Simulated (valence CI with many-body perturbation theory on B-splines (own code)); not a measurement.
Fr LXV: E2, M1 decay

Level of theory: valence CI with perturbative core correlation (CI+MBPT): five valence electrons over a frozen Dirac-Fock core [Ar], radial functions for each j: 7 s, 7 p, 8 d, 6 f, 4 g, 1 h, with the one-electron correlation potential Σ1 (screened to all orders), the two-electron term Σ2, the three-electron term Σ3, Breit, model QED; selected single and double excitations, second order for the rest (own B-spline code, finite nucleus).

No measured spectrum was set against this ion. As an estimate, large intervals hold to a few tenths of a per cent, small ones and those within an open d or f shell to about a per cent. The list stops below the first excitations out of the core. Only levels of the ground parity were solved; by the run's estimate the other parity begins above the list, which can be wrong where configurations are misplaced.

Lines 1 to 45 of 45 in falling wavelength, among levels below 2509500 cm⁻¹, chosen from the decays that carry over 1 % of a level's rate. Wavelengths and rates use the calculated energies. Electric multipoles are in the length gauge, E1 and E2 with the static RPA response of the core. Weak lines are less certain than strong ones. Lines between different terms over intervals too small for the method are left out, as are lines whose strength nearly cancels. The highest levels of a list are the least certain. Branching is blank where the lifetime is uncertain.

Levels are named by their leading jj configuration (3d3/2^4 stands for four electrons in 3d with j = 3/2), which in mixed levels can hold well under half, so a name can repeat and another be missing. Letters in brackets count levels of one name in rising energy.

| λ vac (Å) | Upper | Lower | Type | A (s⁻¹) | Branch % |
| --- | --- | --- | --- | --- | --- |
| 18480 | (3d3/2^3 3d5/2^2) J=11/2 | (3d3/2^3 3d5/2^2) J=7/2 [a] | E2 | 1.88e-10 |  |
| 1567 | (3d3/2^3 3d5/2^2) J=9/2 | (3d3/2^3 3d5/2^2) J=11/2 | M1 | 1.80e+03 | 19.5 |
| 1444 | (3d3/2^3 3d5/2^2) J=9/2 | (3d3/2^3 3d5/2^2) J=7/2 [a] | M1 | 2.56e+03 | 27.6 |
| 1131 | (3d3/2^3 3d5/2^2) J=5/2 [b] | (3d3/2^3 3d5/2^2) J=3/2 [a] | M1 | 3.97e+03 | 1.1 |
| 707.5 | (3d3/2^3 3d5/2^2) J=1/2 | (3d3/2^3 3d5/2^2) J=3/2 [a] | M1 | 4.79e+04 | 74.1 |
| 453.6 | (3d3/2^3 3d5/2^2) J=5/2 [b] | (3d3/2^3 3d5/2^2) J=5/2 [a] | M1 | 6.00e+04 | 15.9 |
| 309.7 | (3d3/2^3 3d5/2^2) J=3/2 [b] | (3d3/2^3 3d5/2^2) J=3/2 [a] | M1 | 5.54e+04 | 2.6 |
| 219.8 | (3d3/2^3 3d5/2^2) J=3/2 [b] | (3d3/2^3 3d5/2^2) J=5/2 [a] | M1 | 3.95e+04 | 1.9 |
| 108.6 | (3d3/2^2 3d5/2^3) J=1/2 | (3d3/2^3 3d5/2^2) J=3/2 [b] | M1 | 4.48e+06 | 8.1 |
| 107.4 | (3d3/2^2 3d5/2^3) J=3/2 | (3d3/2^3 3d5/2^2) J=3/2 [b] | M1 | 1.64e+06 | 2.3 |
| 106.8 | (3d3/2^2 3d5/2^3) J=5/2 [b] | (3d3/2^3 3d5/2^2) J=3/2 [b] | M1 | 2.03e+06 | 5.1 |
| 96.67 | (3d3/2^2 3d5/2^3) J=7/2 | (3d3/2^3 3d5/2^2) J=7/2 [b] | M1 | 4.55e+05 | 1.0 |
| 94.97 | (3d3/2^2 3d5/2^3) J=9/2 | (3d3/2^3 3d5/2^2) J=7/2 [b] | M1 | 3.25e+06 | 11.1 |
| 93.06 | (3d3/2^2 3d5/2^3) J=7/2 | (3d3/2^3 3d5/2^2) J=5/2 [b] | M1 | 6.79e+06 | 15.5 |
| 93.03 | (3d3/2^2 3d5/2^3) J=5/2 [a] | (3d3/2^3 3d5/2^2) J=3/2 [a] | M1 | 1.98e+06 | 2.6 |
| 90.92 | (3d3/2^2 3d5/2^3) J=5/2 [a] | (3d3/2^3 3d5/2^2) J=7/2 [a] | M1 | 5.13e+06 | 6.8 |
| 90.72 | (3d3/2^2 3d5/2^3) J=1/2 | (3d3/2^3 3d5/2^2) J=1/2 | M1 | 1.40e+07 | 25.4 |
| 89.97 | (3d3/2^3 3d5/2^2) J=5/2 [a] | (3d3/2^4 3d5/2) J=5/2 | M1 | 4.06e+07 | 100.0 |
| 89.91 | (3d3/2^2 3d5/2^3) J=3/2 | (3d3/2^3 3d5/2^2) J=1/2 | M1 | 3.84e+06 | 5.5 |
| 89.72 | (3d3/2^2 3d5/2^3) J=11/2 | (3d3/2^3 3d5/2^2) J=9/2 | M1 | 4.14e+06 | 14.1 |
| 89.39 | (3d3/2^2 3d5/2^3) J=7/2 | (3d3/2^3 3d5/2^2) J=9/2 | M1 | 9.94e+06 | 22.7 |
| 88.45 | (3d3/2^2 3d5/2^3) J=5/2 [b] | (3d3/2^3 3d5/2^2) J=7/2 [b] | M1 | 3.65e+06 | 9.1 |
| 87.94 | (3d3/2^2 3d5/2^3) J=9/2 | (3d3/2^3 3d5/2^2) J=9/2 | M1 | 3.85e+05 | 1.3 |
| 85.83 | (3d3/2^2 3d5/2^3) J=3/2 | (3d3/2^3 3d5/2^2) J=5/2 [b] | M1 | 1.25e+07 | 17.9 |
| 85.42 | (3d3/2^2 3d5/2^3) J=5/2 [b] | (3d3/2^3 3d5/2^2) J=5/2 [b] | M1 | 1.42e+07 | 35.6 |
| 84.86 | (3d3/2^2 3d5/2^3) J=11/2 | (3d3/2^3 3d5/2^2) J=11/2 | M1 | 2.53e+07 | 85.9 |
| 84.18 | (3d3/2^2 3d5/2^3) J=7/2 | (3d3/2^3 3d5/2^2) J=7/2 [a] | M1 | 1.57e+07 | 35.7 |
| 83.27 | (3d3/2^2 3d5/2^3) J=9/2 | (3d3/2^3 3d5/2^2) J=11/2 | M1 | 1.01e+07 | 34.2 |
| 82.89 | (3d3/2^2 3d5/2^3) J=9/2 | (3d3/2^3 3d5/2^2) J=7/2 [a] | M1 | 1.57e+07 | 53.4 |
| 82.85 | (3d3/2^2 3d5/2^3) J=5/2 [a] | (3d3/2^3 3d5/2^2) J=5/2 [a] | M1 | 6.85e+07 | 90.3 |
| 82.06 | (3d3/2^3 3d5/2^2) J=7/2 [a] | (3d3/2^4 3d5/2) J=5/2 | M1 | 1.74e+07 | 99.9 |
| 81.80 | (3d3/2^2 3d5/2^3) J=13/2 | (3d3/2^3 3d5/2^2) J=11/2 | M1 | 5.53e+06 | 99.9 |
| 80.42 | (3d3/2^3 3d5/2^2) J=3/2 [a] | (3d3/2^4 3d5/2) J=5/2 | M1 | 3.76e+07 | 100.0 |
| 80.41 | (3d3/2^2 3d5/2^3) J=1/2 | (3d3/2^3 3d5/2^2) J=3/2 [a] | M1 | 3.68e+07 | 66.5 |
| 79.77 | (3d3/2^2 3d5/2^3) J=3/2 | (3d3/2^3 3d5/2^2) J=3/2 [a] | M1 | 3.44e+07 | 49.2 |
| 79.42 | (3d3/2^2 3d5/2^3) J=5/2 [b] | (3d3/2^3 3d5/2^2) J=3/2 [a] | M1 | 5.67e+06 | 14.2 |
| 77.88 | (3d3/2^2 3d5/2^3) J=5/2 [b] | (3d3/2^3 3d5/2^2) J=7/2 [a] | M1 | 1.41e+07 | 35.2 |
| 77.65 | (3d3/2^3 3d5/2^2) J=9/2 | (3d3/2^4 3d5/2) J=5/2 | E2 | 4.90e+03 | 52.9 |
| 77.22 | (3d3/2^2 3d5/2^3) J=7/2 | (3d3/2^3 3d5/2^2) J=5/2 [a] | M1 | 1.09e+07 | 25.0 |
| 75.08 | (3d3/2^3 3d5/2^2) J=5/2 [b] | (3d3/2^4 3d5/2) J=5/2 | M1 | 2.92e+05 | 77.2 |
| 75.08 | (3d3/2^3 3d5/2^2) J=5/2 [b] | (3d3/2^4 3d5/2) J=5/2 | E2 | 2.12e+04 | 5.6 |
| 72.88 | (3d3/2^3 3d5/2^2) J=7/2 [b] | (3d3/2^4 3d5/2) J=5/2 | M1 | 1.14e+06 | 99.2 |
| 72.21 | (3d3/2^3 3d5/2^2) J=1/2 | (3d3/2^4 3d5/2) J=5/2 | E2 | 1.67e+04 | 25.9 |
| 72.17 | (3d3/2^2 3d5/2^3) J=3/2 | (3d3/2^3 3d5/2^2) J=5/2 [a] | M1 | 1.74e+07 | 25.0 |
| 63.84 | (3d3/2^3 3d5/2^2) J=3/2 [b] | (3d3/2^4 3d5/2) J=5/2 | M1 | 1.95e+06 | 93.4 |

The run behind this took 2.4 min (wall time) on one thread of Intel Xeon Platinum 8259CL (Skylake/Cascade Lake). The host was shared with other jobs.
